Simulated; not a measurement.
Reaction (redistribution): `[AlH2][CH2][SiH2][SiH3]` + `CC[N]([GeH3])[SiH](C)C` → `C[SiH](C)[N]([GeH3])[SiH2][SiH3]` + `CC[CH2][AlH2]`

Gas-phase electronic energies from the program, PBE0-D4/def2-TZVP geometries. CBS: MP2 limit from def2 TZ/QZ plus the TZ coupled-cluster correction, frozen cores. DFT in def2-TZVPP. B3LYP here is the variant with VWN-RPA as its local correlation; programs differ in this. For Ge outer-core shells are correlated without core-valence functions, which leaves a few kJ/mol of doubt a bond. Scalar relativity is left out up to krypton. One conformer a species, not always the lowest.

`[AlH2][CH2][SiH2][SiH3]`:

Z-matrix (Å, degrees):
```
C
Si 1 1.860
Al 1 1.979 2 105.7
H 1 1.094 2 111.0 3 -121.7
H 1 1.095 2 110.2 3 118.5
Si 2 2.345 1 100.1 3 -36.7
H 2 1.488 1 111.6 3 76.9
H 2 1.490 1 117.3 3 -157.4
H 3 1.589 1 120.3 2 130.2
H 3 1.591 1 117.2 2 -62.9
H 6 1.530 2 101.6 1 27.0
H 6 1.485 2 120.1 1 141.7
H 6 1.487 2 115.0 1 -83.7
```

`CC[N]([GeH3])[SiH](C)C`:

Z-matrix (Å, degrees):
```
C
C 1 1.519
H 1 1.093 2 111.0
H 1 1.092 2 110.5 3 120.5
H 1 1.094 2 111.1 3 -119.8
N 2 1.460 1 113.5 3 -178.8
H 2 1.098 1 109.5 3 57.7
H 2 1.097 1 108.9 3 -57.3
Si 6 1.727 2 117.7 1 103.7
Ge 6 1.837 2 116.8 1 -72.5
C 9 1.871 6 111.9 2 73.7
C 9 1.869 6 110.2 2 -163.3
H 9 1.497 6 108.0 2 -44.1
H 10 1.541 6 106.5 2 -29.2
H 10 1.537 6 109.3 2 -148.7
H 10 1.544 6 112.8 2 90.2
H 11 1.094 9 110.9 6 -175.3
H 11 1.093 9 110.8 6 64.5
H 11 1.093 9 111.3 6 -55.4
H 12 1.093 9 111.8 6 55.2
H 12 1.093 9 111.9 6 -66.4
H 12 1.093 9 109.4 6 174.4
```

`C[SiH](C)[N]([GeH3])[SiH2][SiH3]`:

Z-matrix (Å, degrees):
```
C
Si 1 1.868
H 1 1.093 2 111.5
H 1 1.094 2 110.7 3 -119.7
H 1 1.093 2 110.8 3 120.2
N 2 1.740 1 110.7 3 -58.2
C 2 1.867 1 110.4 3 179.4
H 2 1.494 1 108.0 3 60.4
Ge 6 1.854 2 118.2 1 65.7
Si 6 1.729 2 125.2 1 -116.4
H 7 1.093 2 112.1 1 -179.7
H 7 1.093 2 111.9 1 58.4
H 7 1.094 2 109.1 1 -60.7
H 9 1.539 6 109.0 2 129.9
H 9 1.537 6 107.1 2 10.1
H 9 1.539 6 109.9 2 -109.9
Si 10 2.347 6 112.9 2 -81.2
H 10 1.490 6 111.4 2 42.4
H 10 1.494 6 107.8 2 160.0
H 17 1.489 10 110.0 6 -57.7
H 17 1.490 10 111.1 6 61.7
H 17 1.490 10 111.1 6 -177.8
```

`CC[CH2][AlH2]`:

Z-matrix (Å, degrees):
```
C
C 1 1.521
H 1 1.094 2 110.9
H 1 1.093 2 111.8 3 120.4
H 1 1.094 2 110.9 3 -119.2
C 2 1.528 1 113.4 3 59.6
H 2 1.096 1 109.2 3 -63.1
H 2 1.096 1 109.2 3 -177.7
Al 6 1.957 2 117.0 1 -179.9
H 6 1.100 2 110.0 1 57.0
H 6 1.100 2 110.0 1 -56.8
H 9 1.591 6 119.9 2 179.8
H 9 1.592 6 120.9 2 -0.2
```

Q: Is it downhill or uphill in electronic energy at CCSD(T)/CBS, and by how much? (An estimate is asked.)

A: The calculation gave: Downhill: ΔE = -61.3 kJ/mol.

Q: What do these levels give: ωB97X-V, B3LYP, RPA@PBE/def2-TZVPP, CCSD/def2-SVP, MP2/def2-TZVPP, CCSD/CBS(def2)? (An estimate is asked.)

A: Computed: ωB97X-V -58.4, B3LYP -65.1, RPA@PBE/def2-TZVPP -61.7, CCSD/def2-SVP -63.6, MP2/def2-TZVPP -63.0, CCSD/CBS(def2) -64.9 kJ/mol.

Largest T1 diagnostic among the species: 0.012.

In def2-TZVPP, CCSD(T) changes the Hartree–Fock value by +22.6 kJ/mol (the triples alone add +3.6 kJ/mol) and MP2 changes it by +20.1 kJ/mol. From PBE to PBE0 (25 % exact exchange), in def2-TZVPP and without D4, ΔE moves by −3.9 kJ/mol. Leaving LDA and LC-ωPBE aside and taking each functional with its dispersion term where it has one, the values, not all of them listed here, spread over 20.9 kJ/mol, from BHLYP-D4 to PBE-D4. LDA lies +13.0 kJ/mol from PBE without D4.

Wall times of runs on species here (13 to 22 atoms): PBE0-D4/def2-TZVPP single point (4 runs), 1.9 to 24 s each on 4 to 5 threads, plus one NVIDIA H100 GPU for 2 of the runs; BHLYP-D4/def2-TZVPP single point (4 runs), 1.9 to 56 s each on 4 to 5 threads, plus one NVIDIA H100 GPU for 2 of the runs; LC-wPBE/def2-TZVPP single point (4 runs), 1.8 to 13 s each on 4 to 5 threads, plus one NVIDIA H100 GPU for 2 of the runs; wB97X-V/def2-TZVPP single point (4 runs), 3.8 to 16 s each on 4 to 5 threads, plus one NVIDIA H100 GPU for 2 of the runs; CCSD(T)/def2-TZVPP single point (4 runs), 33 s to 2.3 min each on 4 to 5 threads, plus one NVIDIA H100 GPU for 2 of the runs; PBE0-D4/def2-TZVP vibrational analysis (2 runs), 1.7 to 3.1 min each on 4 threads. They ran on various AMD EPYC, Arm Neoverse and Intel Xeon processors. The hosts and some GPUs were shared, and the program was a development build.
